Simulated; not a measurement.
`CB(F)C[SiH3]` and `CB(O)F` differ in one atom or group.

PBE0-D4/def2-TZVP geometries, multiplicity 1. Each molecule was computed in one conformer, which needn't be the lowest.

| property | `CB(F)C[SiH3]` |
| --- | --- |
| size of the dipole moment (PBE/def2-TZVPP) / D | 1.35 |
| zero-point energy (PBE0-D4/def2-TZVP) / kJ/mol | 250.5 |
| HOMO energy (PBE/def2-TZVPP) / eV | -7.20 |
| HOMO–LUMO gap (PBE/def2-TZVPP) / eV | 5.97 |
| LUMO energy (PBE0/def2-TZVPP) / eV | -0.24 |
| LUMO energy (PBE/def2-TZVPP) / eV | -1.23 |

Q: What does the change do to each property? (An estimate is asked.)

A: the program gave:
| property | `CB(O)F` | shift |
| --- | --- | --- |
| size of the dipole moment (PBE/def2-TZVPP) / D | 0.45 | -0.90 |
| zero-point energy (PBE0-D4/def2-TZVP) / kJ/mol | 154.0 | -96.5 |
| HOMO energy (PBE/def2-TZVPP) / eV | -8.26 | -1.06 |
| HOMO–LUMO gap (PBE/def2-TZVPP) / eV | 8.21 | 2.24 |
| LUMO energy (PBE0/def2-TZVPP) / eV | 0.76 | 1.00 |
| LUMO energy (PBE/def2-TZVPP) / eV | -0.05 | 1.18 |

With PBE0 the HOMO falls by 1.25 eV and the LUMO rises by 1.00 eV, so the gap widens by about 2.25 eV. PBE moves the HOMO by -1.06 eV and ωB97M-V by -1.35 eV. The zero-point energy changes by -96.5 kJ/mol with -15 modes. Dipoles are sizes alone; their direction can turn.

Positive LUMOs are unbound, so they and the gaps depend on the basis.

Wall-clock times of runs on species here (8 to 13 atoms): PBE0-D4/def2-TZVPP single point (2 runs), 1.7 to 3.5 s each; B97M-V/def2-TZVPP single point (2 runs), 3.9 to 11 s each; PBE0-D4/def2-TZVP relaxation (2 runs), 35 to 54 s each; PBE0-D4/def2-TZVP vibrational analysis (2 runs), 99 s to 2.2 min each. They ran on 2 to 4 threads of Intel Xeon 6975P-C (where recorded). Some hosts were shared, so the times are rough. The program was a development build.
